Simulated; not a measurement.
All-electron atom: Bh+ in [Rn] 5f14 6d4 7s2. Calculated with a radial shooting solver on a logarithmic mesh with Libxc functionals: scalar-relativistic Kohn-Sham, BP86, spin-polarised, spherical densities, finite nucleus; open shells are filled with parallel spins first (spin-orbit coupling, left out, can overturn this in heavy ions); Fermi nuclear charge, rms radius 5.97 fm (estimated from 0.836 A^(1/3) + 0.57 fm).

Normalised radial functions P(r) = r R(r), r in bohr:

r	5f up	5f down
0.001404	0.0000	0.0000
0.001918	0.0000	0.0000
0.002621	0.0000	0.0000
0.00358	0.0000	0.0000
0.004891	0.0000	0.0000
0.006682	0.0001	0.0001
0.009129	0.0003	0.0003
0.01247	0.0009	0.0009
0.01704	0.0026	0.0027
0.02328	0.0075	0.0076
0.0318	0.0205	0.0206
0.04344	0.0523	0.0525
0.05935	0.1218	0.1224
0.08108	0.2522	0.2534
0.1108	0.4456	0.4477
0.1513	0.6321	0.6351
0.2067	0.6400	0.6429
0.2824	0.2869	0.2881
0.389	-0.4074	-0.4096
0.5314	-1.0308	-1.0357
0.726	-1.2028	-1.2078
0.9918	-0.9322	-0.9326
1.355	-0.5236	-0.5167
1.851	-0.2155	-0.2071
2.529	-0.0624	-0.0584
3.455	-0.0116	-0.0107
4.72	-0.0012	-0.0011
6.448	-0.0001	0.0000
8.809	0.0000	0.0000

5f up: eigenvalue -45.929 eV, 1 radial node at r = 0.326 bohr, <r> = 0.832 bohr, 90 % of the charge inside 1.28 bohr. 5f down: eigenvalue -45.498 eV, 1 radial node at r = 0.326 bohr, <r> = 0.827 bohr, 90 % of the charge inside 1.27 bohr.

Run time: the run behind this took 0.37 s of wall time on one thread (processor not recorded).
